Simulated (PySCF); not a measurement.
Several species in one continuum solvent.

Computed with PySCF at PBE0/pcSseg-1, non-relativistic, each on one gas-phase PBE0-D3(BJ)/def2-SVP geometry that isn't relaxed in the solvent. The solvent is an IEF-PCM continuum (van der Waals radii × 1.2). Only the electrostatic response of the medium enters.

**Question.** Order them by E(solvent) − E(gas) in methanol (ε = 32.61), most negative first (kcal/mol).
A. `[O:1]=[C:2]([O:3][SiH3:4])[C:5](=[O:6])[O:7][CH:8]1[CH2:9][CH2:10]1` with O1–C2–O3–Si4 1°, O1–C2–C5–O6 177°, C2–C5–O7–C8 180°, C5–O7–C8–C9 -135°
B. `N#CC1=CC2=CC=CC=C2[SiH2]1`
C. `N#Cc1cccc2c1C=C[SiH2]2`
D. `N#CC1=CC2=C(C=C[SiH2]2)C=C1`

**Answer.** B (-7.7), A (-7.4), D (-7.0), C (-6.3).

```json
{"SMILES": "N#CC1=Cc2ccccc2[SiH2]1", "charge": "0", "ΔE (kcal/mol)": "-7.7", "polarisation term (kcal/mol)": "-9.5", "HOMO shift (eV)": "+0.10", "dipole gas (D)": "5.63", "dipole solvent (D)": "7.51", "atoms": "18"}
{"SMILES": "O=C(O[SiH3])C(=O)OC1CC1", "charge": "0", "ΔE (kcal/mol)": "-7.4", "polarisation term (kcal/mol)": "-8.1", "HOMO shift (eV)": "-0.06", "dipole gas (D)": "0.66", "dipole solvent (D)": "0.80", "atoms": "18"}
{"SMILES": "N#Cc1ccc2c(c1)[SiH2]C=C2", "charge": "0", "ΔE (kcal/mol)": "-7.0", "polarisation term (kcal/mol)": "-8.4", "HOMO shift (eV)": "+0.15", "dipole gas (D)": "4.99", "dipole solvent (D)": "6.52", "atoms": "18"}
{"SMILES": "N#Cc1cccc2c1C=C[SiH2]2", "charge": "0", "ΔE (kcal/mol)": "-6.3", "polarisation term (kcal/mol)": "-7.6", "HOMO shift (eV)": "+0.15", "dipole gas (D)": "4.24", "dipole solvent (D)": "5.70", "atoms": "18"}
```

The polarisation term is half the interaction of the solute with the induced surface charges.

Run times: 8 timed runs behind this (PBE0/pcSseg-1 NMR shielding; inputs of 18 atoms) needed 35 to 97 s of wall time each (median 47 s), on one thread of Arm Neoverse N1 or Arm Neoverse V2. The hosts were shared with other jobs, which can slow a run.
